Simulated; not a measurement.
The numbers below are computed, except where a source is named.
Ionisation ladder of potassium, from K to K18+. Each ion is in the ground configuration listed by NIST, and IE = E(next ion) - E(this ion), with E = 0 for the bare nucleus. Level of theory: Dirac Kohn-Sham, relativistic LDA (MacDonald-Vosko exchange, VWN5 correlation), spin-unpolarised, spherical densities, finite nucleus; open shells fill j = l - 1/2 first; Fermi nuclear charge, rms radius 3.4349 fm (a radial shooting solver on a logarithmic mesh with Libxc functionals).

K: configuration [Ar] 4s1; E (hartree) -600.21033; IE, Delta-SCF (eV) 4.400; -e(HOMO) (eV) 2.425; HOMO 4s1/2; <r> HOMO (bohr) 4.91; IE, NIST (eV) 4.341; kind exp.; error (eV) +0.060
K+: configuration [Ar]; E (hartree) -600.04862; IE, Delta-SCF (eV) 31.911; -e(HOMO) (eV) 24.883; HOMO 3p3/2; <r> HOMO (bohr) 1.43; IE, NIST (eV) 31.625; kind exp.; error (eV) +0.286
K2+: configuration [Ne] 3s2 3p5; E (hartree) -598.87593; IE, Delta-SCF (eV) 46.836; -e(HOMO) (eV) 39.164; HOMO 3p3/2; <r> HOMO (bohr) 1.36; IE, NIST (eV) 45.803; kind semi-emp.; error (eV) +1.033
K3+: configuration [Ne] 3s2 3p4; E (hartree) -597.15475; IE, Delta-SCF (eV) 62.942; -e(HOMO) (eV) 54.704; HOMO 3p3/2; <r> HOMO (bohr) 1.30; IE, NIST (eV) 60.92; kind semi-emp.; error (eV) +2.025
K4+: configuration [Ne] 3s2 3p3; E (hartree) -594.84168; IE, Delta-SCF (eV) 80.101; -e(HOMO) (eV) 71.356; HOMO 3p3/2; <r> HOMO (bohr) 1.24; IE, NIST (eV) 82.7; kind semi-emp.; error (eV) -2.559
K5+: configuration [Ne] 3s2 3p2; E (hartree) -591.89803; IE, Delta-SCF (eV) 98.635; -e(HOMO) (eV) 89.403; HOMO 3p1/2; <r> HOMO (bohr) 1.19; IE, NIST (eV) 99.4; kind semi-emp.; error (eV) -0.805
K6+: configuration [Ne] 3s2 3p1; E (hartree) -588.27328; IE, Delta-SCF (eV) 117.62; -e(HOMO) (eV) 108.00; HOMO 3p1/2; <r> HOMO (bohr) 1.15; IE, NIST (eV) 117.6; kind exp.; error (eV) +0.1
K7+: configuration [Ne] 3s2; E (hartree) -583.95094; IE, Delta-SCF (eV) 155.90; -e(HOMO) (eV) 145.86; HOMO 3s1/2; <r> HOMO (bohr) 1.08; IE, NIST (eV) 154.87; kind semi-emp.; error (eV) +1.0
K8+: configuration [Ne] 3s1; E (hartree) -578.22154; IE, Delta-SCF (eV) 175.51; -e(HOMO) (eV) 165.93; HOMO 3s1/2; <r> HOMO (bohr) 1.06; IE, NIST (eV) 175.82; kind semi-emp.; error (eV) -0.3
K9+: configuration [Ne]; E (hartree) -571.77148; IE, Delta-SCF (eV) 504.38; -e(HOMO) (eV) 472.75; HOMO 2p3/2; <r> HOMO (bohr) 0.345; IE, NIST (eV) 503.7; kind semi-emp.; error (eV) +0.7
K10+: configuration [He] 2s2 2p5; E (hartree) -553.23584; IE, Delta-SCF (eV) 569.47; -e(HOMO) (eV) 536.47; HOMO 2p3/2; <r> HOMO (bohr) 0.335; IE, NIST (eV) 566; kind semi-emp.; error (eV) +3.9
K11+: configuration [He] 2s2 2p4; E (hartree) -532.30814; IE, Delta-SCF (eV) 637.21; -e(HOMO) (eV) 602.91; HOMO 2p3/2; <r> HOMO (bohr) 0.326; IE, NIST (eV) 631; kind semi-emp.; error (eV) +6.1
K12+: configuration [He] 2s2 2p3; E (hartree) -508.89101; IE, Delta-SCF (eV) 707.44; -e(HOMO) (eV) 671.93; HOMO 2p3/2; <r> HOMO (bohr) 0.317; IE, NIST (eV) 714.7; kind semi-emp.; error (eV) -7.3
K13+: configuration [He] 2s2 2p2; E (hartree) -482.89292; IE, Delta-SCF (eV) 783.93; -e(HOMO) (eV) 747.12; HOMO 2p1/2; <r> HOMO (bohr) 0.307; IE, NIST (eV) 786.3; kind semi-emp.; error (eV) -2.4
K14+: configuration [He] 2s2 2p1; E (hartree) -454.08390; IE, Delta-SCF (eV) 858.74; -e(HOMO) (eV) 821.07; HOMO 2p1/2; <r> HOMO (bohr) 0.300; IE, NIST (eV) 860.9; kind semi-emp.; error (eV) -2.2
K15+: configuration [He] 2s2; E (hartree) -422.52593; IE, Delta-SCF (eV) 966.63; -e(HOMO) (eV) 934.48; HOMO 2s1/2; <r> HOMO (bohr) 0.342; IE, NIST (eV) 967.7; kind semi-emp.; error (eV) -1.1
K16+: configuration [He] 2s1; E (hartree) -387.00283; IE, Delta-SCF (eV) 1027.9; -e(HOMO) (eV) 998.46; HOMO 2s1/2; <r> HOMO (bohr) 0.337; IE, NIST (eV) 1034.5; kind theory; error (eV) -6.6
K17+: configuration [He]; E (hartree) -349.22784; IE, Delta-SCF (eV) 4618.0; -e(HOMO) (eV) 4475.8; HOMO 1s1/2; <r> HOMO (bohr) 0.0804; IE, NIST (eV) 4610.8; kind theory; error (eV) +7.2
K18+: configuration 1s1; E (hartree) -179.52039; IE, Delta-SCF (eV) 4885.0; -e(HOMO) (eV) 4758.5; HOMO 1s1/2; <r> HOMO (bohr) 0.0790; IE, NIST (eV) 4934.0; kind theory; error (eV) -49.1

Reference values: NIST Atomic Spectra Database (exp. = measured, semi-emp. = semi-empirical, theory = theoretical value adopted there). Errors are taken from the NIST values before rounding. The ionisation energy per charge of the ion left behind rises most, in proportion, at K17+ ([He]), from 60.465 to 256.55 eV. Against the entries that are not theoretical the mean signed error is +0.3 % and the largest +3.3 %. Spin polarisation and multiplet splitting are left out, so open shells lie too high by an amount that depends on their filling.

Beside tabulated values, note that spin-unpolarised runs miss the spin-polarisation part of the exchange energy of open shells.

Cost: 19 timed runs behind this took 0.01 to 0.06 s of wall time each (median 0.04 s), on one thread (processor not recorded).
